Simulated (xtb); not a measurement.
C5H9O2 (SMILES [CH2]C(C)OC(C)=O), doublet, at a GFN2-xTB geometry. Base run: GFN1-xTB (xtb).

Geometry (Å):
```xyz
16

C     -1.9323    -0.8788    -1.0831
C     -1.1662    -0.1451    -0.0708
C     -1.7563     1.2256     0.2653
O      0.1907     0.0131    -0.5466
C      1.1768    -0.1167     0.3396
C      2.5198     0.0590    -0.3211
O      1.0098    -0.3619     1.5062
H     -1.4487    -1.6262    -1.6789
H     -2.9609    -0.6425    -1.2608
H     -1.0855    -0.7233     0.8734
H     -1.7700     1.8509    -0.6241
H     -2.7701     1.1047     0.6351
H     -1.1562     1.7103     1.0315
H      2.9057    -0.9245    -0.5830
H      2.4199     0.6521    -1.2245
H      3.2105     0.5250     0.3755
```
Charge 0, spin multiplicity 2.
All else is at xtb's defaults.
Base energy -24.76613 Eh.

Variants of this job, named by their change:

```
change                         ΔE vs base (eV)  SCF cycles  dipole (D)
-----------------------------  ---------------  ----------  ----------
base                                      0.00          10        2.19
charge = 1; multiplicity = 1             13.60          16           -
charge = 0; multiplicity = 4              6.30          12        1.83
charge = -1; multiplicity = 1            -5.90          26           -
charge = 2; multiplicity = 2             34.56          20           -
charge = 0; multiplicity = 6             16.19          23        2.12
charge = 1; multiplicity = 3             15.87          17           -
```

All states are at the same geometry, so the differences are vertical. In GFN-xTB differences between charges lack an empirical shift and aren't ionisation energies, and spin states lack spin polarisation.
